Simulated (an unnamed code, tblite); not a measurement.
Complexes of W with 0 d electrons: vertical triplet (eV) at several levels, gas phase, relaxed structures; the unnamed code, xTB through tblite. Core potentials for W in the def2 sets, no spin–orbit coupling. xTB has no spin-polarisation term. Names give formal oxidation states. The structures are stationary points that may keep the symmetry of their start. Remarks come from the PBE and PBE0 runs and from stability tests at other levels; not every state was tested. HOMO above LUMO (over both spins in singlets and doublets, within one spin in higher multiplets; at PBE or PBE0), or a gap under 0.15 eV within one spin, warns that the state may not be the lowest or that an electron is smeared out.

```
            species    state            geometry  GFN1-xTB  GFN2-xTB  PBE-D4/def2-TZVP  r2SCAN-D4/def2-TZVP  PBE0-D4/def2-TZVP                                                                                remarks
  W(CH)Cl3 (CHCl3W)  singlet     PBE-D4/def2-SVP      3.20      1.76              2.54                 2.41               2.41                                                          restricted SCF unstable in HF
 W(OMe)F5 (CH3F5OW)  singlet  r2SCAN-D4/def2-SVP      6.20      5.90              4.71                 4.68               4.58                                                                                      –
               WNF3  singlet    PBE0-D4/def2-SVP      4.26      2.28              4.40                 4.25               4.14                                                          restricted SCF unstable in HF
W(CtBu)Me3 (C8H18W)  singlet     PBE-D4/def2-SVP      3.21      2.31              2.80                 2.64               2.61                                                          restricted SCF unstable in HF
WS2(SMe)2 (C2H6S4W)  singlet     PBE-D4/def2-SVP      2.70      1.82              2.40                 2.42               2.39  restricted SCF unstable in HF, gap within one spin near zero at PBE or PBE0 (triplet)
```

**Question.** Estimate the rows for WS2(OMe)2 (C2H6O2S2W) (singlet, PBE-D4/def2-SVP geometry); WO2(NH2)2 (WN2O2H4) (singlet, B3LYP-D4/def2-SVP geometry).

**Answer.** 
```json
{"species": "WS2(OMe)2 (C2H6O2S2W)", "state": "singlet", "geometry": "PBE-D4/def2-SVP", "GFN1-xTB": "3.28", "GFN2-xTB": "2.58", "PBE-D4/def2-TZVP": "2.51", "r2SCAN-D4/def2-TZVP": "2.45", "PBE0-D4/def2-TZVP": "2.32", "remarks": "–"}
{"species": "WO2(NH2)2 (WN2O2H4)", "state": "singlet", "geometry": "B3LYP-D4/def2-SVP", "GFN1-xTB": "5.06", "GFN2-xTB": "4.58", "PBE-D4/def2-TZVP": "4.44", "r2SCAN-D4/def2-TZVP": "4.53", "PBE0-D4/def2-TZVP": "4.57", "remarks": "gap within one spin near zero at PBE or PBE0 (triplet)"}
```

Over the 7 species that have every level, the mean is 3.99 at GFN1-xTB, 3.03 at GFN2-xTB, 3.40 at PBE-D4/def2-TZVP, 3.34 at r2SCAN-D4/def2-TZVP, 3.29 at PBE0-D4/def2-TZVP.

Cost: timed runs behind this (inputs of 5 to 27 atoms), on 1 to 4 threads of various AMD EPYC, Arm Neoverse and Intel Xeon processors, plus one NVIDIA H100 GPU for 16 of the runs. For example: PBE-D4/def2-TZVP single point in the unnamed code (22 runs, 5 to 27 atoms), 0.95 to 42 s each on 2 to 4 threads, plus one NVIDIA H100 GPU for 6 of the runs; B3LYP-D4/def2-SVP relaxation in the unnamed code (9 atoms), 14 s on 4 threads; r2SCAN-D4/def2-SVP relaxation in the unnamed code (11 atoms), 42 s on 2 threads. The hosts and some GPUs were shared with other jobs. The unnamed code was a development build.
